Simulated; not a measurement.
Program: an electronic-structure code.

The input (input.yaml):

```yaml
crystal:
  periodic: [false, false, false]
  atoms:
    - { symbol: Al, position_ang: [0.009494, 0.013113, 0.360101] }
    - { symbol: C, position_ang: [0.015111, 0.338431, 2.267235] }
    - { symbol: H, position_ang: [-0.921446, -0.0006, 2.738528] }
    - { symbol: H, position_ang: [0.862382, -0.16426, 2.76099] }
    - { symbol: H, position_ang: [0.11217, 1.419879, 2.466962] }
    - { symbol: Cl, position_ang: [1.809555, -0.205962, -0.722014] }
    - { symbol: Cl, position_ang: [-1.770209, 0.1363, -0.772662] }
    - { symbol: H, position_ang: [-0.646817, -2.294468, 0.548765] }
    - { symbol: H, position_ang: [0.101558, -2.386133, 0.667795] }
basis:
  gaussian: { orbitals: def2-SVP }
hamiltonian:
  xc: b3lyp
  dispersion: d4
neb:
  order_check: false
  images: 9
  f_tol: 0.05
  max_iterations: 8
  optimiser: lbfgs
  climbing: true
  final_atoms:
    - { symbol: Al, position_ang: [-0.11129766, -0.74302033, -0.44163446] }
    - { symbol: C, position_ang: [0.00561423, -0.14069304, 2.48923966] }
    - { symbol: H, position_ang: [-0.95305189, 0.38904783, 2.55242379] }
    - { symbol: H, position_ang: [0.47318672, -0.20705949, 3.4815632] }
    - { symbol: H, position_ang: [0.69397503, 0.40873422, 1.82845055] }
    - { symbol: Cl, position_ang: [1.64377947, 0.30990944, -0.9418788] }
    - { symbol: Cl, position_ang: [-1.93286525, 0.30157275, -0.55392755] }
    - { symbol: H, position_ang: [-0.0846412, -2.29109477, -0.23279881] }
    - { symbol: H, position_ang: [-0.16290144, -1.1710966, 2.13426241] }
  initial_path:
    images:
      - { positions_ang: [[0.009494, 0.013113, 0.360101], [0.015111, 0.338431, 2.267235], [-0.921446, -0.0006, 2.738528], [0.862382, -0.16426, 2.76099], [0.11217, 1.419879, 2.466962], [1.809555, -0.205962, -0.722014], [-1.770209, 0.1363, -0.772662], [-0.646817, -2.294468, 0.548765], [0.101558, -2.386133, 0.667795]] }
      - { positions_ang: [[0.00801167, -0.0016903, 0.28473445], [0.01376302, 0.28272256, 2.2738106], [-0.93609859, -0.04339585, 2.72845243], [0.84316798, -0.25988507, 2.74992688], [0.14104065, 1.35480358, 2.49687017], [1.83365185, -0.19435201, -0.80440062], [-1.80255107, 0.09103974, -0.84342632], [-0.56955611, -2.19021969, 0.57112287], [0.04036859, -2.18272295, 0.85860953]] }
      - { positions_ang: [[0.00652934, -0.0164936, 0.2093679], [0.01241504, 0.22701411, 2.28038621], [-0.95075117, -0.0861917, 2.71837685], [0.82395395, -0.35551014, 2.73886376], [0.16991131, 1.28972816, 2.52677835], [1.85774871, -0.18274202, -0.88678723], [-1.83489314, 0.04577947, -0.91419064], [-0.49229522, -2.08597138, 0.59348074], [-0.02082081, -1.97931291, 1.04942405]] }
      - { positions_ang: [[0.00504701, -0.0312969, 0.13400135], [0.01106706, 0.17130567, 2.28696181], [-0.96540376, -0.12898756, 2.70830128], [0.80473993, -0.45113521, 2.72780065], [0.19878196, 1.22465274, 2.55668652], [1.88184556, -0.17113202, -0.96917385], [-1.86723522, 0.00051921, -0.98495495], [-0.41503433, -1.98172307, 0.61583862], [-0.08201022, -1.77590286, 1.24023858]] }
      - { positions_ang: [[0.00356468, -0.0461002, 0.0586348], [0.00971908, 0.11559722, 2.29353742], [-0.98005634, -0.17178341, 2.6982257], [0.78552591, -0.54676028, 2.71673753], [0.22765261, 1.15957732, 2.58659469], [1.90594241, -0.15952203, -1.05156046], [-1.89957729, -0.04474105, -1.05571927], [-0.33777344, -1.87747477, 0.63819649], [-0.14319963, -1.57249282, 1.4310531]] }
      - { positions_ang: [[0.00208235, -0.06090349, -0.01673175], [0.0083711, 0.05988878, 2.30011302], [-0.99470893, -0.21457926, 2.68815013], [0.76631189, -0.64238535, 2.70567441], [0.25652326, 1.0945019, 2.61650287], [1.93003926, -0.14791204, -1.13394708], [-1.93191936, -0.09000131, -1.12648359], [-0.26051255, -1.77322646, 0.66055436], [-0.20438904, -1.36908277, 1.62186763]] }
      - { positions_ang: [[-0.02059365, -0.19732686, -0.10171229], [0.00781973, 0.01977242, 2.33793835], [-0.98637752, -0.09385384, 2.66100486], [0.70768685, -0.55532018, 2.86085217], [0.34401362, 0.95734837, 2.4588924], [1.8727873, -0.05634775, -1.09553342], [-1.93210854, -0.0116865, -1.01197238], [-0.22533828, -1.87680012, 0.48188373], [-0.19609152, -1.32948554, 1.72434659]] }
      - { positions_ang: [[-0.04326965, -0.33375023, -0.18669283], [0.00726835, -0.02034395, 2.37576368], [-0.97804611, 0.02687158, 2.63385959], [0.64906182, -0.46825501, 3.01602993], [0.43150397, 0.82019483, 2.30128194], [1.81553535, 0.03521655, -1.05711977], [-1.93229772, 0.06662831, -0.89746117], [-0.19016401, -1.98037378, 0.30321309], [-0.187794, -1.2898883, 1.82682554]] }
      - { positions_ang: [[-0.06594566, -0.4701736, -0.27167338], [0.00671698, -0.06046031, 2.413589], [-0.96971471, 0.14759699, 2.60671433], [0.59043679, -0.38118984, 3.17120769], [0.51899432, 0.68304129, 2.14367148], [1.75828339, 0.12678084, -1.01870611], [-1.9324869, 0.14494313, -0.78294996], [-0.15498974, -2.08394745, 0.12454246], [-0.17949648, -1.25029107, 1.9293045]] }
      - { positions_ang: [[-0.08862166, -0.60659697, -0.35665392], [0.0061656, -0.10057667, 2.45141433], [-0.9613833, 0.26832241, 2.57956906], [0.53181175, -0.29412467, 3.32638545], [0.60648467, 0.54588776, 1.98606102], [1.70103143, 0.21834514, -0.98029246], [-1.93267607, 0.22325794, -0.66843876], [-0.11981547, -2.18752111, -0.05412817], [-0.17119896, -1.21069384, 2.03178346]] }
      - { positions_ang: [[-0.11129766, -0.74302033, -0.44163446], [0.00561423, -0.14069304, 2.48923966], [-0.95305189, 0.38904783, 2.55242379], [0.47318672, -0.20705949, 3.4815632], [0.69397503, 0.40873422, 1.82845055], [1.64377947, 0.30990944, -0.9418788], [-1.93286525, 0.30157275, -0.55392755], [-0.0846412, -2.29109477, -0.23279881], [-0.16290144, -1.1710966, 2.13426241]] }
  n_images: 5
```

Launched with:

```bash
$ dft run input.yaml --threads 2 --pin off --max-ram 3072MiB --backend cpu --events-out ev --progress --plain --runs-dir out
```

Question: Does this input run?

Answer: The program refused the input.

```
Error: YAML parse error: error: line 48 column 3: unknown field `n_images`, expected one of images, spring, climbing, order_check, relax_end_points, f_tol, exx_force_gate, max_iterations, max_displacement, density_extrapolation, optimiser, initial_path, freeze_fraction, magnetization_jump, magnetization_bend, levels_near_fermi, parallel_images, constraints, final_atoms
  --> <input>:48:3
   |
46 |       - { positions_ang: [[-0.08862166, -0.60659697, -0.35665392], …
47 |       - { positions_ang: [[-0.11129766, -0.74302033, -0.44163446], …
48 |   n_images: 5
   |   ^ unknown field `n_images`, expected one of images, spring, climbing, order_check, relax_end_points, f_tol, exx_force_gate, max_iterations, max_displacement, density_extrapolation, optimiser, initial_path, freeze_fraction, magnetization_jump, magnetization_bend, levels_near_fermi, parallel_images, constraints, final_atoms
```

Time and hardware: the B3LYP-D4/def2-SVP path search behind this (9 atoms in its input) lasted 0.03 s of wall time on 2 threads of Arm Neoverse V1. The host was shared with other jobs. The program was a development build.
